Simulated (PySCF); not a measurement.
## MAt anions for M along the second period

MP2 with double-zeta basis sets in PySCF, for the lowest determinant that a PBE0 search found; no spin–orbit coupling. De refers to high-spin ground-configuration atoms (the charge goes to the atom of lower measured ionisation energy or higher electron affinity, which is not always the lowest computed limit).

```csv
M,basis,"reference, frozen orbitals",charged atom,state (unpaired electrons),Re (Å),ωe (cm⁻¹),De (eV)
Li,aug-cc-pVDZ/aug-cc-pVDZ-PP,"UHF, 4",At−,doublet (σ ↑),2.683,322,n/a
Be,aug-cc-pVDZ/aug-cc-pVDZ-PP,"RHF, 4",At−,singlet (closed shell),2.586,275,n/a
B,aug-cc-pVDZ/aug-cc-pVDZ-PP,"UHF, 5",At−,doublet (π ↑),2.538,279,n/a
C,aug-cc-pVDZ-PP/aug-cc-pVDZ,"UHF, 5",At−,triplet (π ↑↑),2.390,365,n/a
O,aug-cc-pVDZ-PP/aug-cc-pVDZ,"RHF, 5",At−,singlet (closed shell),2.047,653,n/a
F,aug-cc-pVDZ-PP/aug-cc-pVDZ,"UHF, 5",F−,doublet (σ ↑),2.400,296,1.55
```

The shortest bond is that of AtO⁻ (2.047 Å), the longest that of LiAt⁻ (2.683 Å).

The state changes along the series, so neighbouring rows are not always alike in their bonding.

Correlated steps freeze the inner cores (4 to 5 orbitals); shallow outer-core shells are correlated. Correlated levels converge slowly with the basis: in double zeta they bind strong bonds too weakly, by up to about 1 eV, and carry superposition errors of some tenths. Spin–orbit coupling is left out, which matters for elements this heavy, above all for dissociation energies. For an ion De counts to the pair picked by the measured ionisation energies or electron affinities, which need not be the lowest pair at this level. States were picked by a PBE0 search and need not be the measured ground states.
